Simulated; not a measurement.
Species: Li III. Configuration: 2s1 (not the ground configuration).

Calculated with a radial shooting solver on a logarithmic mesh with Libxc functionals: non-relativistic Kohn-Sham, PBE, spin-polarised, spherical densities, point nucleus; open shells are filled with parallel spins first.

Energy parts (hartree):
| part | energy |
|---|---|
| total | -1.15064 |
| kinetic | 1.14542 |
| electron-nucleus | -2.27037 |
| Hartree | 0.23025 |
| exchange-correlation | -0.25594 |

Orbitals (lengths in bohr, moments of r in powers of bohr; r(max) is where P^2 peaks):
1s up: occ. 0; eigenvalue (hartree) -4.44724; r(max) 0.3181; <r^4> 0.2447
2s up: occ. 1; eigenvalue (hartree) -0.99169; r(max) 1.709; <r^4> 32.66
2p up: occ. 0; eigenvalue (hartree) -0.94656; r(max) 1.409; <r^4> 22.45

The highest occupied level is 2s up at -26.985 eV. The configuration is held as typed, so some empty levels lie below it. Summed over all electrons, <r^2> = 4.471 bohr^2, which gives a Langevin (diamagnetic) susceptibility term of -3.54 x 10^-6 cm^3/mol. Virial ratio -V/T = 2.00455. The spin density at the nucleus is 1.110 e/bohr^3 (2s 1.110), a Fermi contact field of 58.2 T. The density falls to 0.001 e/bohr^3 at r = 3.17 bohr.

Timing: the run behind this took 0.03 s on one thread (processor not recorded).
